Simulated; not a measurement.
Reactions of `CNBB(O)S`.

Isolated molecules relaxed with PBE0-D4/def2-TZVP; ΔE leaves out vibrations. CCSD(T)/CBS adds triple-zeta CCSD(T) − MP2 to the extrapolated MP2 energy (def2 sets, frozen cores). This one scheme is used for every species. For Br, Ge outer-core shells are correlated without core-valence functions, which leaves a few kJ/mol of doubt a bond. Scalar relativity is left out up to krypton. One conformer a species, not always the lowest.

| reaction | CCSD(T)/CBS(def2) (kJ/mol) |
| --- | --- |
| `CNBB(O)S` + HCl → `OB(S)Cl` + `BNC` | -100 |
| `CNBB(O)S` + `C[CH2][GeH3]` → `CCB(O)S` + `CN[BH][GeH3]` | ? |
| `CNBB(O)S` + `NS` → `CNBN` + `OB(S)S` | -264 |
| `CNBB(O)S` + `CCCC` → `CCBNC` + `CCB(O)S` | -52 |
| `CNBB(O)S` + GeH₄ → `CN[BH][GeH3]` + `OBS` | -14 |
| `CNBB(O)S` + `OO` → `OB(O)S` + `CNBO` | -586 |
| `CNBB(O)S` + HBr → `CNBBr` + `OBS` | -101 |
| `CNBB(O)S` + H₂S → `OB(S)S` + `BNC` | ? |

(1) Fill in the missing values. (An estimate is asked.)

Largest T1 diagnostic: 0.014, for `CNBB(O)S`.

Answers

(1) The program gave: `CNBB(O)S` + `C[CH2][GeH3]` → `CCB(O)S` + `CN[BH][GeH3]`: -32.2 kJ/mol; `CNBB(O)S` + H₂S → `OB(S)S` + `BNC`: -75.4 kJ/mol.

Wall times of runs on species here (2 to 15 atoms): PBE0-D4/def2-TZVP relaxation (20 runs), 0.6 s to 2.7 min each; PBE0-D4/def2-TZVP vibrational analysis (17 runs), 1.5 s to 4.1 min each. They ran on 2 to 4 threads of various AMD EPYC, Arm Neoverse and Intel Xeon processors (where recorded). Some hosts were shared, and the program was a development build.
